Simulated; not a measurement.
A set of 12 reactions (ligand exchange), with CCSD(T)/CBS values in kJ/mol:

| reaction | ΔE |
| --- | --- |
| `[SiH3][SiH2][SiH]1[CH2][AlH]1` + `O=C(O)O` → `O=C(O)O[SiH2][SiH3]` + `[CH2]1[AlH][SiH2]1` | -55.2 |
| `C#C[SiH2][AlH][SiH3]` + NH₃ → `[NH2][AlH][SiH3]` + `C#C[SiH3]` | -80.8 |
| `C[C]1([AlH2])C=C1` + `O[SiH2]S` → `[AlH2][O][SiH2]S` + `CC1C=C1` | -180.0 |
| `FB(Cl)OC(F)(F)F` + CH₃OH → `COB(F)Cl` + `OC(F)(F)F` | -36.5 |
| `[CH3][AlH][AlH][F]` + `N=C=O` → `[CH3][AlH][N]=C=O` + `[F][AlH2]` | -153.8 |
| `[Cl][Cd][Br]` + HBr → `[Br][Cd][Br]` + HCl | -25.5 |
| `O=C(O)C[SiH2]F` + `O[SiH3]` → `F[SiH2]O[SiH3]` + `CC(=O)O` | -130.5 |
| `[NH2][GeH2][B](O)O` + H–F → `[NH2][GeH2][F]` + `OBO` | -93.0 |
| `N[SiH2]C[SeH]` + `[OH][GeH3]` → `N[SiH2][O][GeH3]` + `C[SeH]` | -115.5 |
| `C[SiH](F)Cl` + H–F → `C[SiH](F)F` + HCl | -46.0 |
| `[SiH3][S][AlH][SH]` + H₂S → `[SH][AlH][SH]` + `[SiH3]S` | 8.0 |
| `CC[CH](O)[AlH2]` + `F/C=C\S` → `F/C=C/[S][AlH2]` + `CCCO` | -137.0 |

Program: an electronic-structure code. Geometries: PBE0-D4/def2-TZVP. ΔE: electronic, gas phase. CCSD(T)/CBS is the MP2 limit (def2-TZVPP, def2-QZVPP) plus CCSD(T) − MP2 in def2-TZVPP, frozen cores. This one scheme is used for every species. Double bonds are as drawn, so ΔE can hold a change between cis and trans. Functionals use def2-TZVPP. B3LYP here is the variant with VWN-RPA as its local correlation; programs differ in this. Elements past krypton have def2 core potentials. For Br, Cd, Ge, Se outer-core shells are correlated without core-valence functions, which leaves a few kJ/mol of doubt a bond. Scalar relativity is left out up to krypton. One conformer a species, not always the lowest.

(1) Give the mean, mean absolute and largest difference (level minus CCSD(T)/CBS, kJ/mol) for: r2SCAN-D4, B3LYP-D4, ωB97X-V, ωB97M-V, PBE0, HF/def2-TZVPP, MP2/def2-TZVPP, SCS-MP2/def2-TZVPP, CCSD(T)/def2-TZVPP, HF/def2-QZVPP, MP2/def2-QZVPP, HF/CBS(def2), MP2/CBS(def2), CCSD/CBS(def2). (Estimate.)

The largest T1 diagnostic in the set is 0.018, for `N=C=O` (customary mark 0.02).

CCSD(T)/CBS is a level of theory with its own doubt, and the functionals carry their triple-zeta basis error, so these figures describe this set and don't rank the functionals.

## Answers

(1) Computed: 
```tsv
level	mean	mean absolute	largest
r2SCAN-D4	0.8	4.5	20.4
B3LYP-D4	-1.7	3.6	10.3
ωB97X-V	-1.5	2.7	-12.5
ωB97M-V	-1.8	3.0	-10.0
PBE0	4.9	7.3	20.4
HF/def2-TZVPP	-19.7	20.2	-52.8
MP2/def2-TZVPP	-2.8	3.1	-13.3
SCS-MP2/def2-TZVPP	-6.1	6.3	-16.4
CCSD(T)/def2-TZVPP	-0.8	1.2	-4.3
HF/def2-QZVPP	-20.6	21.4	-53.7
MP2/def2-QZVPP	-2.6	3.4	-13.7
HF/CBS(def2)	-20.8	21.5	-53.9
MP2/CBS(def2)	-2.0	3.5	-13.5
CCSD/CBS(def2)	-2.9	3.3	-10.7
```

Wall-clock times of runs on species here (2 to 14 atoms): PBE0-D4/def2-TZVPP single point (46 runs), 0.15 to 6 s each on 2 to 4 threads, plus one NVIDIA H100 GPU for one of the runs; B97M-V/def2-TZVPP single point (37 runs), 0.45 to 16 s each on 2 to 4 threads; MP2/def2-QZVPP single point (34 runs), 2.5 to 45 s each on 2 to 4 threads, plus one NVIDIA H100 GPU for 2 of the runs; PBE0-D4/def2-TZVP vibrational analysis (37 runs), 1.2 s to 3.4 min each on 2 to 4 threads, plus one NVIDIA H100 GPU for one of the runs. They ran on various AMD EPYC, Arm Neoverse and Intel Xeon processors (where recorded). Some hosts and some GPUs were shared, and the program was a development build.
